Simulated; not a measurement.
Results of a calculation; reference values are marked as such.
Excited configurations of neutral dubnium: one electron is placed in a higher orbital outside [Rn] 5f14 6d2 7s2. The ground configuration is [Rn] 5f14 6d3 7s2. Code: a radial shooting solver on a logarithmic mesh with Libxc functionals. Model: non-relativistic Kohn-Sham, PBE, spin-polarised, spherical densities, point nucleus; open shells are filled with parallel spins first (spin-orbit coupling, left out, can overturn this in heavy ions); relativity is left out, which matters for an element this heavy. Excitation = E - E(ground); binding = E(ion) - E, where the ion is the core of charge +1; n* = 1/sqrt(2 binding) in atomic units, and the quantum defect is n - n*.

outer orbital  excitation (eV)  binding (eV)  quantum defect  eigenvalue (eV)  <r> (bohr)
7p                       5.103         4.848           5.325           -2.697       4.644
7d                       8.192         1.760           4.220           -0.799       9.420
7f                       9.242         0.710           2.623           -0.400       26.61

The Delta-SCF ionisation energy is 9.952 eV (NIST Atomic Spectra Database: 6.8 eV, theoretical). Self-interaction in the functional shifts the binding energies and quantum defects, so they are the method's values and not measured ones. Relativity is left out here, which matters for elements this heavy. Open shells are spherical and high-spin; term and fine-structure splittings are not resolved.

Time and hardware: 5 timed runs behind this took 0.42 to 1 s of wall time each (median 0.44 s), on one thread (processor not recorded).
